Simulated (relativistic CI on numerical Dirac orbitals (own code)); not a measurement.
Inner-shell lines of Pa LIX

Calculated at this level of theory: Dirac-Coulomb-Breit CI, orbitals from a KLI potential per configuration, model QED (radiative potential, 1s self-energy scaled to tabulated hydrogen-like ionisation energies), valence Slater integrals scaled by 0.9 (own radial code, finite nucleus).

Configurations in the expansion (outside the closed core 1s2 2s2 3s2 3p6 3d10): 2p⁶4s²4p³, 2p⁵4s²4p³4d, 2p⁵4s²4p³5s, 2p⁵4s²4p³5d, 2p⁶4s4p⁴, 2p⁵4s4p⁴5s. Levels of other configurations are missing.

The table holds the strongest lines. The upper levels have an inner-shell vacancy. Auger decay, open to those above the ionisation limit, is not computed, and radiative decays to configurations outside the model are missing too. Absolute energies can be off by a few tenths of a per cent, and at this charge the scaling can make term splittings too narrow, so close lines can change order. LS names give the leading component, which can be well under half, for lower levels too. Brackets number the levels in order of energy.

```csv
λ (Å),Upper,Lower,A (s⁻¹),gA (s⁻¹)
0.743828,2p⁵4s²4p³4d ⁴D7/2 [93],2p⁶4s²4p³ ²D°5/2 [3],3.14e+14,2.51e+15
0.743811,2p⁵4s²4p³4d ⁴P5/2 [87],2p⁶4s²4p³ ⁴S°3/2 [2],1.26e+15,7.54e+15
0.74381,2p⁵4s²4p³4d ²D5/2 [34],2p⁶4s²4p³ ²P°3/2 [1],1.10e+15,6.62e+15
0.743755,2p⁵4s²4p³4d ²F7/2 [95],2p⁶4s²4p³ ²D°5/2 [3],8.10e+14,6.48e+15
0.74354,2p⁵4s²4p³4d ²D3/2 [109],2p⁶4s²4p³ ²P°1/2 [4],7.11e+14,2.84e+15
0.743524,2p⁵4s²4p³4d ²D5/2 [100],2p⁶4s²4p³ ²D°5/2 [3],4.36e+14,2.61e+15
0.743519,2p⁵4s²4p³4d ²D5/2 [139],2p⁶4s²4p³ ²P°3/2 [8],1.44e+15,8.65e+15
0.743339,2p⁵4s²4p³4d ²P3/2 [38],2p⁶4s²4p³ ²P°3/2 [1],8.79e+14,3.52e+15
0.742918,2p⁵4s²4p³4d ²D5/2 [113],2p⁶4s²4p³ ²D°5/2 [3],5.64e+14,3.39e+15
0.688698,2p⁵4s²4p³5d ²F7/2 [282],2p⁶4s²4p³ ²D°5/2 [3],3.04e+14,2.43e+15
0.688621,2p⁵4s²4p³5d ²D5/2 [283],2p⁶4s²4p³ ²D°5/2 [3],5.13e+14,3.08e+15
0.688585,2p⁵4s²4p³5d ²P3/2 [284],2p⁶4s²4p³ ²D°5/2 [3],6.37e+14,2.55e+15
0.613883,2p⁵4s²4p³4d ²D3/2 [362],2p⁶4s²4p³ ²P°3/2 [1],8.33e+14,3.33e+15
0.613815,2p⁵4s²4p³4d ²D5/2 [363],2p⁶4s²4p³ ²P°3/2 [1],1.01e+15,6.08e+15
0.613805,2p⁵4s²4p³4d ²D3/2 [383],2p⁶4s²4p³ ²P°1/2 [4],7.45e+14,2.98e+15
0.613771,2p⁵4s²4p³4d ²D3/2 [379],2p⁶4s²4p³ ⁴S°3/2 [2],9.22e+14,3.69e+15
0.613724,2p⁵4s²4p³4d ²F7/2 [382],2p⁶4s²4p³ ²D°5/2 [3],1.02e+15,8.14e+15
0.613393,2p⁵4s²4p³4d ²D5/2 [384],2p⁶4s²4p³ ²D°5/2 [3],4.09e+14,2.45e+15
0.574796,2p⁵4s²4p³5d ²D5/2 [450],2p⁶4s²4p³ ²P°3/2 [1],4.66e+14,2.80e+15
0.574751,2p⁵4s²4p³5d ⁴P5/2 [479],2p⁶4s²4p³ ⁴S°3/2 [2],4.02e+14,2.41e+15
```

The calculation behind this took 0.85 s of wall time on one thread (processor not recorded).
